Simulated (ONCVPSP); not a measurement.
**La (Z = 57) ONCV: all-electron and pseudo phase curves**

ONCVPSP 4.0.1 input, shortened (lines: element, Z, core and valence counts, functional; n l f; lmax; l rc ep ncon nbas qcut; lloc lpopt rc5 dvloc0; l nproj debl; icmod fcfact rcfact), revPBE, scalar-relativistic:

```
  La 57.00    8    3  -102130      upf
    1    0    2.00
    2    0    2.00
    2    1    6.00
    3    0    2.00
    3    1    6.00
    3    2   10.00
    4    0    2.00
    4    1    6.00
    4    2   10.00
    5    0    2.00
    5    1    6.00
    3
    0    2.15    0.00    4    8    5.40
    1    2.45    0.00    4    7    5.10
    2    1.05    0.00    5    9   17.30
    3    2.70    0.21    4    7    4.50
    4    5    1.05    0.00
    0    2    4.00
    1    3    1.80
    2    2    1.60
    3    2    0.60
    0    0.00    0.00
```

In the d channel the program set the typed energies aside and used -4.671, 0.250 Ha. In the f channel the program set the typed energies aside and used -1.001, 0.250 Ha.

The phase is arctan(r·R′/R) of the radial function R(r), unwrapped; energies in Ha, scanned from -6 to 5 Ha. A pole is an energy at which the radial function vanishes at the test radius. The pseudo phase is shifted by a multiple of π to meet the all-electron one at the reference energy, and phase errors are pseudo minus all-electron; the curves can meet again beyond the range given. Levels narrower than the energy grid can be missing from the lists of poles.

```
channel  radius (bohr)  reference energy (Ha)  poles, all-electron      poles, pseudo  unbroken range about the reference energy with phases within 0.05 rad  phase error 1 Ha above the reference energy (rad)
      s           2.18                  -2.26          -1.76, 4.16        -1.76, 4.09                                                        the whole range                                             -0.000
      p           2.49                  -1.64          -1.27, 3.08        -1.27, 3.09                                                        the whole range                                             -0.000
      d           1.06                  -4.67                -2.62              -2.62                                                        the whole range                                             -0.000
      f           2.74                  -1.00    -0.96, 1.16, 4.70  -0.96, 1.10, 3.80                                                              below 1.6                                             -0.006
```

Note: ghosts flagged at negative energy: s at -226.9 eV; GHOST(+) flagged for p at 74.5 eV. A true bound ghost makes a file unfit for plane-wave use.

Phases in the p channel:

| E (Ha) | all-electron | pseudo |
| --- | --- | --- |
| -5.96 | 1.416 | 1.416 |
| -5.68 | 1.410 | 1.410 |
| -5.40 | 1.403 | 1.403 |
| -5.12 | 1.395 | 1.395 |
| -4.84 | 1.386 | 1.386 |
| -4.56 | 1.375 | 1.375 |
| -4.28 | 1.363 | 1.363 |
| -4.00 | 1.348 | 1.348 |
| -3.72 | 1.329 | 1.329 |
| -3.44 | 1.304 | 1.304 |
| -3.16 | 1.270 | 1.270 |
| -2.88 | 1.218 | 1.218 |
| -2.60 | 1.127 | 1.127 |
| -2.32 | 0.923 | 0.923 |
| -2.04 | 0.186 | 0.186 |
| -1.76 | -1.080 | -1.080 |
| -1.48 | -1.454 | -1.454 |
| -1.20 | -1.601 | -1.601 |
| -0.92 | -1.695 | -1.695 |
| -0.64 | -1.782 | -1.782 |
| -0.36 | -1.890 | -1.890 |
| -0.08 | -2.064 | -2.064 |
| 0.20 | -2.440 | -2.440 |
| 0.48 | -3.289 | -3.289 |
| 0.76 | -4.017 | -4.017 |
| 1.04 | -4.314 | -4.314 |
| 1.32 | -4.454 | -4.454 |
| 1.60 | -4.534 | -4.534 |
| 1.88 | -4.587 | -4.587 |
| 2.16 | -4.626 | -4.626 |
| 2.44 | -4.657 | -4.657 |
| 2.72 | -4.683 | -4.685 |
| 3.00 | -4.706 | -4.705 |
| 3.28 | -4.728 | -4.727 |
| 3.56 | -4.749 | -4.748 |
| 3.84 | -4.771 | -4.771 |
| 4.12 | -4.797 | -4.796 |
| 4.40 | -4.827 | -4.826 |
| 4.68 | -4.868 | -4.865 |
| 4.96 | -4.926 | -4.921 |

The ONCVPSP run behind this took 7.4 s (wall time) on one thread (processor not recorded).
